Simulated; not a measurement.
The numbers below are computed, except where a source is named.
The osmium ion Os+, 75 electrons, occupied as [Kr] 4d10 4f14 5s2 5p5 5d6 6s2 (not the ground configuration).

Level of theory: scalar-relativistic Kohn-Sham, HCTH/407, spin-unpolarised, spherical densities, point nucleus (a radial shooting solver on a logarithmic mesh with Libxc functionals).

Energy parts (eV):
part                       energy
total                  -469716.57
kinetic                 520665.91
electron-nucleus      -1163141.04
Hartree                 182229.10
exchange-correlation     -9470.54

Orbitals (lengths in bohr, moments of r in powers of bohr; <r^-3> diverges for s and p1/2; r(max) is where P^2 peaks):
orbital	occ.	eigenvalue (eV)	<r^4>	<r^-3>	r(max)
1s	2	-73877.20	5.123e-07	-	0.01103
2s	2	-12889.37	0.00007620	-	0.06340
2p	6	-11229.16	0.00006058	21900	0.05219
3s	2	-3012.592	0.002780	-	0.1787
3p	6	-2524.996	0.003013	4940	0.1773
3d	10	-1980.703	0.002318	627.4	0.1443
4s	2	-647.9062	0.06398	-	0.4046
4p	6	-487.8469	0.08525	1166	0.4249
4d	10	-289.1572	0.1216	127.9	0.4341
5s	2	-105.4708	1.820	-	0.9098
4f	14	-67.7916	0.3043	23.23	0.4044
5p	5	-64.1128	3.416	186.8	1.024
5d	6	-17.5614	18.31	11.18	1.311
6s	2	-14.4922	100.3	-	2.312
6p	0	-7.8981	323.4	15.47	2.988

The highest occupied level is 6s at -14.492 eV. Summed over all electrons, <r^2> = 55.59 bohr^2, which gives a Langevin (diamagnetic) susceptibility term of -44 x 10^-6 cm^3/mol. The density falls to 0.001 e/bohr^3 at r = 4.25 bohr.

Run time: the run behind this took 0.23 s on one thread (processor not recorded).
